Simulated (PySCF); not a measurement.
**ECD: SMILES C[SiH2][C@@H]1CN[Si@@H]1[AsH2], C3H12AsNSi2**

Cartesian coordinates in Å; atom numbers follow the order of the lines, from 1:
```xyz
19

C    -1.9751    1.5592    0.7277
Si   -1.6873   -0.3072    0.5154
C    -0.2746   -0.5671   -0.7156
C     0.3861   -1.9474   -0.6439
N     1.6134   -1.5368    0.0082
Si    1.4434    0.1614   -0.2582
As    1.7309    1.3810    1.6892
H    -1.1337    2.0306    1.2364
H    -2.1003    2.0559   -0.2300
H    -2.8646    1.7536    1.3177
H    -2.9205   -0.9413    0.0161
H    -1.3493   -0.8951    1.8218
H    -0.5950   -0.3270   -1.7274
H     0.5571   -2.3745   -1.6387
H    -0.1576   -2.6854   -0.0442
H     2.3952   -2.1723    0.0296
H     2.1192    0.7030   -1.4697
H     1.5908    2.6715    0.9305
H     3.2122    1.4473    1.4579
```

The calculation used TDDFT wB97X-D/def2-SVPD circular dichroism and optical rotation, one conformer, gas phase in PySCF. Geometry: GFN2-xTB.

The molecule is flexible and this is one conformer; a measurement averages over conformers. The calculation is non-relativistic, which matters for the atoms heavier than Zn.

Question: Assign R or S to each stereocentre.

Answer: C3 S, Si6 R.

Question: List the lowest 12 singlet excitations with oscillator and rotatory strengths.

Answer: Rotatory strengths R in 10⁻⁴⁰ esu² cm², velocity form and length form (origin at the centre of mass); f in length form.
| state | E (eV) | λ (nm) | f | R (velocity) | R (length) | main |
| --- | --- | --- | --- | --- | --- | --- |
| 1 | 5.42 | 229 | 0.003 | +20.7 | +19.1 | HOMO→LUMO 0.94 |
| 2 | 6.20 | 200 | 0.022 | +35.3 | +35.5 | HOMO→LUMO+1 0.47, HOMO→LUMO+2 0.21 |
| 3 | 6.31 | 196 | 0.046 | -82.9 | -81.5 | HOMO→LUMO+2 0.38, HOMO−1→LUMO 0.31 |
| 4 | 6.59 | 188 | 0.010 | +3.2 | +3.1 | HOMO→LUMO+1 0.35, HOMO−1→LUMO 0.28 |
| 5 | 6.70 | 185 | 0.021 | +18.4 | +19.6 | HOMO→LUMO+3 0.55, HOMO−1→LUMO 0.14 |
| 6 | 6.82 | 182 | 0.072 | +55.1 | +51.6 | HOMO−2→LUMO 0.78 |
| 7 | 7.00 | 177 | 0.106 | +10.6 | +11.1 | HOMO→LUMO+4 0.64 |
| 8 | 7.16 | 173 | 0.052 | +36.0 | +35.3 | HOMO−1→LUMO+1 0.60 |
| 9 | 7.27 | 171 | 0.154 | +15.4 | +15.0 | HOMO−1→LUMO+2 0.42, HOMO−2→LUMO+2 0.22 |
| 10 | 7.41 | 167 | 0.030 | +6.0 | +5.7 | HOMO−2→LUMO+1 0.30, HOMO−2→LUMO+2 0.17 |
| 11 | 7.46 | 166 | 0.030 | +4.6 | +2.4 | HOMO−1→LUMO+3 0.44, HOMO−2→LUMO+2 0.14 |
| 12 | 7.63 | 163 | 0.036 | -42.9 | -41.2 | HOMO−2→LUMO+1 0.37, HOMO−2→LUMO+2 0.21 |

Among the states computed, the strongest CD band (largest |R|) is state 3. The largest dissymmetry factor in size, g = 4R/(D+G), with D and G the electric and magnetic dipole strengths, is +0.058 for state 1 (velocity form, f = 0.003), among bands with |R| over 0.5. The mirror image has the same energies and oscillator strengths and all R with the opposite sign.

Cost: the PySCF run behind this (19 atoms in its input) took 3.3 min (wall time) on one thread of Intel Xeon Platinum 8375C, with a peak memory of 1.3 GiB. The host was shared with other jobs, which can slow a run.
